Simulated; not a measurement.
Reaction: H3BO (borinic acid, SMILES BO) → H2BO (SMILES [O]B, doublet) + H (doublet) (the H-O bond breaks)
Each species at its own B3LYP-D3(BJ)/def2-TZVP minimum.

Quantity: bond dissociation energy (electronic), in kcal/mol. Open shells are spin-unrestricted; no spin-orbit coupling. CBS(X,Y): correlation extrapolated as X^-3, Hartree-Fock from the larger set (Q,5: extrapolated as (X+1)exp(-9√X)). A bracket is a step between two methods taken in the basis named. Functionals run without relativity, which enters their misses. Double hybrids freeze cores in their MP2 part. '+ core + X2C': CCSD(T) terms for core correlation (cc-pwCVTZ) and scalar relativity (cc-pVTZ-DK). For partners of very few electrons the exact lower level stands in for a higher one.

CCSD(T)/CBS(cc-pVQZ,cc-pV5Z) + [CCSDT(Q) - CCSD(T)]/cc-pVTZ + [CCSDTQ - CCSDT(Q)]/cc-pVDZ + core + X2C gives 109.2 kcal/mol.

Task: What does PBE/def2-TZVPD give here, and how do the other levels compare?

Result: PBE gives 98.8 kcal/mol, 10.4 kcal/mol below it. Differences of the others: r2SCAN/def2-TZVPD -9.3; PBE0/def2-TZVPD -6.8; wB97M-V/def2-TZVPD -2.4; B2PLYP/def2-TZVPD -3.3; CCSD(T)/CBS(cc-pVQZ,cc-pV5Z) + core + X2C 0.7 kcal/mol. Nearer than PBE: r2SCAN/def2-TZVPD, PBE0/def2-TZVPD, wB97M-V/def2-TZVPD, B2PLYP/def2-TZVPD, CCSD(T)/CBS(cc-pVQZ,cc-pV5Z) + core + X2C.
